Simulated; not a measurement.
Species: Es XXIX. Configuration: [Xe] 4f14 5d3.

Method: scalar-relativistic Kohn-Sham, exchange-only LDA, spin-polarised, spherical densities, point nucleus; open shells are filled with parallel spins first (spin-orbit coupling, left out, can overturn this in heavy ions); computed with a radial shooting solver on a logarithmic mesh with Libxc functionals.

Energy parts (Ry):
| part | energy |
|---|---|
| total | -66976.0336 |
| kinetic | 81952.0351 |
| electron-nucleus | -168397.4129 |
| Hartree | 20436.7986 |
| exchange | -967.4544 |

Orbitals (lengths in bohr, moments of r in powers of bohr; r(90%) holds 90 % of the orbital's charge):
| orbital | occ. | eigenvalue (Ry) | r(90%) |
|---|---|---|---|
| 1s up | 1 | -10293.50 | 0.0227 |
| 1s down | 1 | -10293.50 | 0.0227 |
| 2s up | 1 | -2026.927 | 0.0801 |
| 2s down | 1 | -2026.851 | 0.0801 |
| 2p up | 3 | -1644.398 | 0.0799 |
| 2p down | 3 | -1644.329 | 0.0799 |
| 3s up | 1 | -565.0425 | 0.194 |
| 3s down | 1 | -564.9986 | 0.194 |
| 3p up | 3 | -460.7283 | 0.207 |
| 3p down | 3 | -460.6824 | 0.207 |
| 3d up | 5 | -381.2175 | 0.195 |
| 3d down | 5 | -381.1550 | 0.195 |
| 4s up | 1 | -189.7580 | 0.404 |
| 4s down | 1 | -189.6803 | 0.404 |
| 4p up | 3 | -155.5988 | 0.443 |
| 4p down | 3 | -155.5192 | 0.443 |
| 4d up | 5 | -125.1956 | 0.466 |
| 4d down | 5 | -125.1025 | 0.466 |
| 4f up | 7 | -94.42961 | 0.465 |
| 4f down | 7 | -94.33547 | 0.464 |
| 5s up | 1 | -82.49202 | 0.771 |
| 5s down | 1 | -82.13946 | 0.770 |
| 5p up | 3 | -70.51334 | 0.852 |
| 5p down | 3 | -70.11200 | 0.851 |
| 5d up | 3 | -58.82799 | 0.933 |
| 5d down | 0 | -58.40747 | 0.933 |
| 6s up | 0 | -45.99124 | 1.30 |
| 6s down | 0 | -45.66640 | 1.30 |
| 6p up | 0 | -40.68925 | 1.42 |
| 6p down | 0 | -40.40764 | 1.42 |

The highest occupied level is 5d up at -800.40 eV. For comparison, the ionisation energy in NIST's Atomic Spectra Database is 824 eV (theoretical). In exact Kohn-Sham theory the highest level is minus the ionisation energy, but local and semilocal functionals leave it too shallow, through self-interaction and a potential that decays too fast; potentials with the right tail come closer.

Timing: the calculation behind this took 0.35 s on one thread (processor not recorded).
